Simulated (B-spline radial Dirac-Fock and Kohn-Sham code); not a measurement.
# X-ray scattering factor of Np

System: the Np atom in the configuration [Rn] 5f4 6d2 7s1 (not the ground configuration).

Input of the calculation (task.json; shells as n, l, electrons):

```json
{"items": [{
  "Z": 93,
  "q": 0,
  "cfg": [[1, 0, 2], [2, 0, 2], [2, 1, 6], [3, 0, 2], [3, 1, 6], [3, 2, 10], [4, 0, 2], [4, 1, 6], [4, 2, 10], [4, 3, 14], [5, 0, 2], [5, 1, 6], [5, 2, 10], [5, 3, 4], [6, 0, 2], [6, 1, 6], [6, 2, 2], [7, 0, 1]],
  "A": 237,
  "rrms": 5.7436,
  "do": ["scatter"],
  "s": [0.0, 0.06, 0.08, 0.1, 0.12, 0.15, 0.19, 0.24, 0.3, 0.38, 0.47, 0.59, 0.74, 0.93, 1.17, 1.46, 1.83, 2.29, 2.87, 3.59, 4.49, 5.63, 7.05],
  "pz": [0, 0.1, 0.14, 0.2, 0.29, 0.42, 0.59, 0.85, 1.2, 1.7, 2.5, 3.5, 5.0, 7.2, 10.0, 15.0, 21.0, 30.0, 43.0, 61.0, 87.0],
  "hv_scatter": [1000, 2000, 10000, 20000, 30000, 50000, 200000, 500000]
}]}
```

Run with: `python xray_run.py task.json out`

Calculated with a radial B-spline solver, using relativistic Hartree-Fock (Dirac-Fock) wave functions, averaged over the configuration. f₀ is the Fourier transform of the spherical electron density, S the Waller-Hartree incoherent function, and s = sin θ/λ. The electron scattering factor follows from the Mott-Bethe formula f_e = 0.023934 Å⁻¹·(Z − f₀)/s².

```
s (Å⁻¹)      f₀       S  f_e (Å)
      0  93.000   0.000        –
   0.06  90.564   2.916   16.198
   0.08  89.000   4.380   14.960
    0.1  87.273   5.802   13.707
   0.12  85.463   7.183   12.527
   0.15  82.684   9.201   10.973
   0.19  78.966  11.771    9.304
   0.24  74.437  14.764    7.713
    0.3  69.368  18.127    6.285
   0.38  63.409  22.228    4.905
   0.47  57.708  26.215    3.824
   0.59  51.308  30.879    2.867
   0.74  44.683  36.176    2.112
   0.93  38.021  42.095    1.521
   1.17  31.576  48.201    1.074
   1.46  25.532  53.712    0.758
   1.83  19.876  59.248    0.523
   2.29  15.694  65.054    0.353
   2.87  12.927  70.953    0.233
   3.59  10.359  76.034    0.153
   4.49   7.616  80.091    0.101
   5.63   5.589  83.486    0.066
   7.05   4.500  86.259    0.043
```

f₀ starts at the number of electrons, 93, and has fallen to half at s ≈ 0.70 Å⁻¹. The sum of ⟨r²⟩ over the electrons is 103.7 bohr². It fixes the forward electron scattering factor, f_e(0) = (a₀/3)Σ⟨r²⟩ = 18.297 Å.
